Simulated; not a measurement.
Ligand exchange: C2HF3 + BH(CH3)I → C2F3I + BH2(CH3)

Species: C2HF3 (trifluoroethylene) `FC=C(F)F`, singlet; BH(CH3)I, singlet; C2F3I (trifluoroiodoethylene) `FC(F)=C(F)I`, singlet; BH2(CH3), singlet. The partners trade H for I: C–H and B–I bonds give way to C–I and B–H.

Shapes, held fixed at every level: PBE0-D4/def2-TZVP. Programs: an electronic-structure code. The zero-point and thermal change to 298 K, harmonic and unscaled (PBE0-D4/def2-TZVP), is -7.7 kJ/mol.

| level | kind | ΔH(298 K) (kJ/mol) | less CCSD(T)/def2-TZVPP | core time (sum over the molecules) |
| --- | --- | --- | --- | --- |
| HF/def2-SVP | Hartree–Fock | +159.4 | +20.2 | – |
| PBE-D4/def2-TZVPP | GGA | +133.0 | -6.2 | 13 s |
| r2SCAN-D4/def2-TZVPP | meta-GGA | +137.3 | -1.9 | 20 s |
| BHLYP-D4/def2-TZVPP | global hybrid | +138.8 | -0.4 | 15 s |
| PBE0-D4/def2-TZVPP | global hybrid | +138.9 | -0.3 | 14 s |
| r2SCAN0-D4/def2-TZVPP | global hybrid | +142.5 | +3.3 | 22 s |
| B2PLYP/def2-TZVPP | double hybrid | +137.2 | -2.0 | 28 s |
| CCSD(T)/def2-TZVPP | coupled cluster or CI | +139.2 | 0.0 | 5.5 min |

The highest level, CCSD(T)/def2-TZVPP, gives ΔH(298 K) = +139.2 kJ/mol; the levels span +133.0 to +159.4. The column of differences is taken from that level and isn't an error. No measured value is set beside it here. For atoms past krypton def2 sets carry core potentials with scalar relativity. Outer-core shells of I are correlated, in sets that cover them unevenly. Core time is wall time times threads, on shared x86 and Arm servers, and rough.

Timing: 36 timed runs behind this (inputs of 6 to 7 atoms) took 0.81 to 51 s of wall time each (median 2.2 s), on 2 to 4 threads (processor not recorded). For example: PBE0-D4/def2-TZVPP single point (4 runs), 1.3 to 1.7 s each; PBE0-D4/def2-TZVP vibrational analysis (4 runs), 38 to 51 s each. The times give a sense of scale, and aren't a controlled comparison. The program was a development build.
